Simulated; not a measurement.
`CB(Cl)Cl` + HBr → `CB(Cl)Br` + HCl  (ligand exchange at a B–Cl bond)

Isolated molecules relaxed with PBE0-D4/def2-TZVP; ΔE leaves out vibrations. CCSD(T)/CBS is the MP2 limit (def2-TZVPP, def2-QZVPP) plus CCSD(T) − MP2 in def2-TZVPP, frozen cores. This one scheme is used for every species. Functionals use def2-TZVPP. B3LYP here is the variant with VWN-RPA as its local correlation; programs differ in this. For Br outer-core shells are correlated without core-valence functions, which leaves a few kJ/mol of doubt a bond. Scalar relativity is left out up to krypton.

Problem. Is it downhill or uphill in electronic energy at CCSD(T)/CBS, and by how much? (An estimate is asked.)

Solution. The calculation gave: Uphill: ΔE = +0.07 eV.

Problem. What do these levels give: B3LYP-D4, ωB97X-V, B2PLYP, MP2/def2-SVP, CCSD/def2-TZVPP, CCSD/CBS(def2)? (An estimate is asked.)

Solution. The program gave: B3LYP-D4 0.12, ωB97X-V 0.12, B2PLYP 0.12, MP2/def2-SVP 0.18, CCSD/def2-TZVPP 0.09, CCSD/CBS(def2) 0.08 eV.

Largest T1 diagnostic among the species: 0.011.

Leaving LDA and LC-ωPBE aside and taking each functional with its dispersion term where it has one, the values, not all of them listed here, spread over 0.05 eV, from PBE-QIDH to B97M-V. In def2-TZVPP, CCSD(T) changes the Hartree–Fock value by −0.05 eV (the triples alone add −0.00 eV) and MP2 changes it by −0.07 eV.

Wall times of runs on species here (2 to 7 atoms): CCSD(T)/def2-SVP single point (4 runs), 0.1 to 7.5 s each; PBE0-D4/def2-TZVP vibrational analysis (4 runs), 1.5 s to 3.1 min each. They ran on 2 to 4 threads of AMD EPYC 7R13 or Arm Neoverse V1 (where recorded). Some hosts were shared, so the times are rough. The program was a development build.
